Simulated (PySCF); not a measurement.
H$_{2}$BrClGaN (SMILES [NH2][Ga]([Cl])[Br]), singlet, geometry from GFN2-xTB (such geometries of metal compounds can be far from the true shape); PBE/6-31G, IEF-PCM(methanol) run with PySCF.

The PySCF input:
```python
from pyscf import gto, scf, dft, solvent

mol = gto.Mole()
mol.atom = '''
    Ga    0.05835863    0.28909442   -0.52805083
    Cl    2.03241099    0.08575058   -1.13174388
    Br   -0.71048048   -0.64371806    1.39573667
    N    -1.18326477    1.31319099   -1.38945284
    H    -2.17476370    1.25107328   -1.18925134
    H    -1.03567082    1.66703498   -2.32614064
'''
mol.basis = '6-31g'
mol.verbose = 4
mol.build()

mf = dft.RKS(mol)
mf.xc = 'pbe'
mf = mf.PCM()
mf.with_solvent.method = 'IEF-PCM'
mf.with_solvent.eps = 32.613
mf.with_solvent.vdw_scale = 1.1
mf.kernel()
mf.analyze()
```

The log (banner, timings and long lists left out):

```
PySCF version 2.14.0

[INPUT] verbose = 4
[INPUT] num. atoms = 6
[INPUT] num. electrons = 92
[INPUT] charge = 0
[INPUT] spin (= nelec alpha-beta = 2S) = 0
[INPUT] symmetry False subgroup None
[INPUT] Mole.unit = angstrom
[INPUT] Symbol           X                Y                Z      unit          X                Y                Z       unit  Magmom
[...]
nuclear repulsion = 623.530837492066
number of shells = 38
number of NR pGTOs = 256
number of NR cGTOs = 80
basis = 6-31g
ecp = {}

******** <class 'pyscf.solvent._attach_solvent.PCMRKS'> ********
method = PCMRKS
initial guess = minao
damping factor = 0
level_shift factor = 0
DIIS = <class 'pyscf.scf.diis.CDIIS'>
diis_start_cycle = 1
diis_space = 8
diis_damp = 0
SCF conv_tol = 1e-09
SCF conv_tol_grad = None
SCF max_cycles = 50
direct_scf = True
direct_scf_tol = 1e-13
XC library pyscf.dft.libxc version 7.1.2
    S. Lehtola, C. Steigemann, M. J. T. Oliveira, and M. A. L. Marques,  SoftwareX 7, 1–5 (2018)
XC functionals = pbe
    J. P. Perdew, K. Burke, and M. Ernzerhof,  Phys. Rev. Lett. 77, 3865 (1996)
    J. P. Perdew, K. Burke, and M. Ernzerhof,  Phys. Rev. Lett. 78, 1396 (1997)
    J. P. Perdew, K. Burke, and M. Ernzerhof,  Phys. Rev. Lett. 77, 3865 (1996)
    J. P. Perdew, K. Burke, and M. Ernzerhof,  Phys. Rev. Lett. 78, 1396 (1997)
radial grids:
    Treutler-Ahlrichs [JCP 102, 346 (1995); DOI:10.1063/1.469408] (M4) radial grids

becke partition: Becke, JCP 88, 2547 (1988); DOI:10.1063/1.454033
pruning grids: <function nwchem_prune>
grids dens level: 3
symmetrized grids: False
atomic radii adjust function: <function treutler_atomic_radii_adjust>
small_rho_cutoff = 0
******** <class 'pyscf.solvent.pcm.PCM'> (In testing) ********

WARN: PCM is an experimental feature. It is still in testing.
Features and APIs may be changed in the future.

lebedev_order = 29 (302 grids per sphere)
eps = 32.613
frozen = False
Set gradient conv threshold to 3.16228e-05
Initial guess from minao.
tot grids = 93728
PCM E_diel = -0.00194276297859964
Solvent Energy = -0.00194276297859964
init E= -5012.32708433294
[...]
PCM E_diel = -0.0288433747226747
Solvent Energy = -0.0288433747226747
cycle= 1 E= -5013.49960169547  delta_E= -1.17  |g|= 0.619  |ddm|= 2.78
[...]
PCM E_diel = -0.0495825013750094
Solvent Energy = -0.0495825013750094
cycle= 2 E= -5013.12122404877  delta_E= 0.378  |g|= 1.34  |ddm|= 2.14
[...]
PCM E_diel = -0.0142838064727217
Solvent Energy = -0.0142838064727217
cycle= 3 E= -5013.57807500062  delta_E= -0.457  |g|= 0.257  |ddm|= 1.53
[...]
PCM E_diel = -0.017556857813519
Solvent Energy = -0.017556857813519
cycle= 4 E= -5013.59587660496  delta_E= -0.0178  |g|= 0.034  |ddm|= 0.347
[...]
PCM E_diel = -0.0172673450748916
Solvent Energy = -0.0172673450748916
cycle= 5 E= -5013.59604793195  delta_E= -0.000171  |g|= 0.0195  |ddm|= 0.0484
[...]
PCM E_diel = -0.0172003734903624
Solvent Energy = -0.0172003734903624
cycle= 6 E= -5013.59609054078  delta_E= -4.26e-05  |g|= 0.00286  |ddm|= 0.0156
[...]
PCM E_diel = -0.0171782174240572
Solvent Energy = -0.0171782174240572
cycle= 7 E= -5013.59609279537  delta_E= -2.25e-06  |g|= 0.00047  |ddm|= 0.00382
[...]
PCM E_diel = -0.0171783579749064
Solvent Energy = -0.0171783579749064
cycle= 8 E= -5013.59609283846  delta_E= -4.31e-08  |g|= 0.000151  |ddm|= 0.000629
[...]
PCM E_diel = -0.0171781387751847
Solvent Energy = -0.0171781387751847
cycle= 9 E= -5013.59609284492  delta_E= -6.46e-09  |g|= 3.28e-05  |ddm|= 0.000284
[...]
PCM E_diel = -0.017178203019024
Solvent Energy = -0.017178203019024
cycle= 10 E= -5013.59609284527  delta_E= -3.49e-10  |g|= 6.58e-06  |ddm|= 6.01e-05
[...]
PCM E_diel = -0.0171781506733023
Solvent Energy = -0.0171781506733023
Extra cycle  E= -5013.59609284521  delta_E= 6.37e-11  |g|= 1.59e-05  |ddm|= 2.2e-05
converged SCF energy = -5013.59609284521
**** SCF Summaries ****
Total Energy =                       -5013.596092845207750
Nuclear Repulsion Energy =             623.530837492065530
One-electron Energy =                -8221.627389806148130
Two-electron Energy =                 2584.517637619547713
Two-electron Coulomb Energy =         2786.088216379328060
DFT Exchange-Correlation Energy =     -201.570578759780346
HOMO-LUMO gap [eV] =                     4.062297471825445
**** MO energy ****
[...]
 ** Mulliken pop on meta-lowdin orthogonal AOs  **
 ** Mulliken pop  **
 ** Mulliken atomic charges  **
charge of    0Ga =      0.59184
charge of    1Cl =     -0.25236
charge of    2Br =     -0.24839
charge of    3N =     -0.59697
charge of    4H =      0.25420
charge of    5H =      0.25167
Dipole moment(X, Y, Z, Debye): -2.44785,  1.34618, -2.76683
```
